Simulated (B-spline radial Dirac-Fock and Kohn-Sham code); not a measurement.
**Internal conversion coefficients of U at 15.8 keV**

Z = 92 (uranium), transition energy 15.8 keV. Level of theory: a Dirac-Hartree-Slater potential of the neutral atom with a Latter tail (no hole, which puts coefficients of high multipoles low close above an edge), finite nucleus with surface currents; a radial atomic solver. The K shell is not open to conversion at this energy. Subshells that would emit electrons below 1 keV are left out.

```csv
subshell,electron energy (keV),E1,E5,M1,M4,M5
M1,10.25,0.394,1.02e+07,174,1.45e+08,4.52e+09
M2,10.62,0.616,5.71e+09,22.7,2.88e+06,8.24e+07
M3,11.50,1.02,4.64e+09,1.29,6.14e+09,5.02e+11
M4,12.07,0.523,9.50e+10,0.211,4.88e+07,4.12e+09
M5,12.25,0.659,1.02e+11,0.107,2.33e+09,7.96e+11
N1,14.36,0.117,1.27e+07,47.7,6.52e+07,2.96e+09
N2,14.53,0.159,3.33e+09,6.17,1.67e+06,7.17e+07
N3,14.76,0.258,2.20e+09,0.344,1.98e+09,2.02e+11
N4,15.02,0.124,3.68e+10,0.0592,1.89e+07,1.98e+09
N5,15.06,0.157,3.87e+10,0.0296,7.54e+08,2.86e+11
N6,15.41,0.0137,2.33e+09,0.00188,1.42e+06,4.95e+08
N7,15.42,0.0166,3.29e+09,0.00141,1.54e+06,7.11e+09
total,,4.27,3.13e+11,270,1.23e+10,1.93e+12
```

Q: For a pure E5 transition, what fraction of decays emits a photon?

A: 1/(1 + α) = 3.20e-12 with the total α = 3.13e+11; the total includes the outer subshells that are not listed.

Values without a named source are computed, but for edge energies of neutral atoms, which are taken from tables.
